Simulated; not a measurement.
Results of a calculation; reference values are marked as such.
Q: Excited configurations of Pu: one electron is placed in a higher orbital outside [Rn] 5f6 7s1. The ground configuration is [Rn] 5f6 7s2. Code: a radial shooting solver on a logarithmic mesh with Libxc functionals. Model: scalar-relativistic Kohn-Sham, r2SCAN, spin-polarised, spherical densities, finite nucleus; open shells are filled with parallel spins first (spin-orbit coupling, left out, can overturn this in heavy ions); meta-GGA in the generalised Kohn-Sham scheme; Fermi nuclear charge, rms radius 5.8948 fm. Excitation = E - E(ground); binding = E(ion) - E, where the ion is the core of charge +1; n* = 1/sqrt(2 binding) in atomic units, and the quantum defect is n - n*.

outer orbital  excitation (eV)  binding (eV)     n*  quantum defect  eigenvalue (eV)  <r> (bohr)
6d                       1.307         4.125  1.816           4.184           -1.378       3.666
7f                       4.825         0.607  4.733           2.267           -0.349       29.82

Estimate the row for 7p.

A: excitation (eV) 1.847; binding (eV) 3.585; n* 1.948; quantum defect 5.052; eigenvalue (eV) -1.963; <r> (bohr) 5.670. The Delta-SCF ionisation energy is 5.432 eV (NIST Atomic Spectra Database: 6.026 eV, measured). Self-interaction in the functional shifts the binding energies and quantum defects, so they are the method's values and not measured ones. Open shells are spherical and high-spin; term and fine-structure splittings are not resolved. Spin-orbit splitting is averaged out at the scalar-relativistic level.

Cost: 5 timed runs behind this took 0.31 to 0.42 s of wall time each (median 0.36 s), on one thread (processor not recorded).
